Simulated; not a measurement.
Values are calculated unless marked as measured or tabulated.
Species: Pu XC. Configuration: [He] 2s2 2p1.

Level of theory: Dirac Kohn-Sham, relativistic LDA (MacDonald-Vosko exchange, VWN5 correlation), spin-unpolarised, spherical densities, finite nucleus; open shells fill j = l - 1/2 first; Fermi nuclear charge, rms radius 5.8948 fm (a radial shooting solver on a logarithmic mesh with Libxc functionals).

Energy parts (hartree):
| part | energy |
|---|---|
| total | -13847.4304 |
| kinetic | 19054.9995 |
| electron-nucleus | -33233.8286 |
| Hartree | 389.2448 |
| exchange-correlation | -57.8462 |

Orbitals (lengths in bohr, moments of r in powers of bohr; r(max) is where P^2 peaks; r(90%) holds 90 % of the orbital's charge):
orbital  occ.  eigenvalue (hartree)    r(max)  r(90%)      <r^2>  small-component weight
1s1/2       2             -4893.495  0.007857  0.0246  0.0002475                1.33e-01
2s1/2       2             -1229.253   0.04627  0.0840   0.003411                3.35e-02
2p1/2       1             -1216.742   0.03255  0.0720   0.002298                3.34e-02
2p3/2       0             -1048.451   0.04124  0.0845   0.003315                2.86e-02

The highest occupied level is 2p1/2 at -33109 eV. The density falls to 0.001 e/bohr^3 at r = 0.22 bohr. For comparison, the ionisation energy in NIST's Atomic Spectra Database is 33400 eV (theoretical). In exact Kohn-Sham theory the highest level is minus the ionisation energy; the functional's error, spin-orbit coupling or QED terms that a run lacks, the filling of open shells and the uncertainty of a tabulated value can all part the two. Summed over all electrons, <r^2> = 0.009616 bohr^2, which gives a Langevin (diamagnetic) susceptibility term of -0.00762 x 10^-6 cm^3/mol. The electron density at the nucleus is 6.791e+06 e/bohr^3.

Beside tabulated values, note that spin-unpolarised runs miss the spin-polarisation part of the exchange energy of open shells.

The run behind this needed 0.03 s of wall time on one thread (processor not recorded).
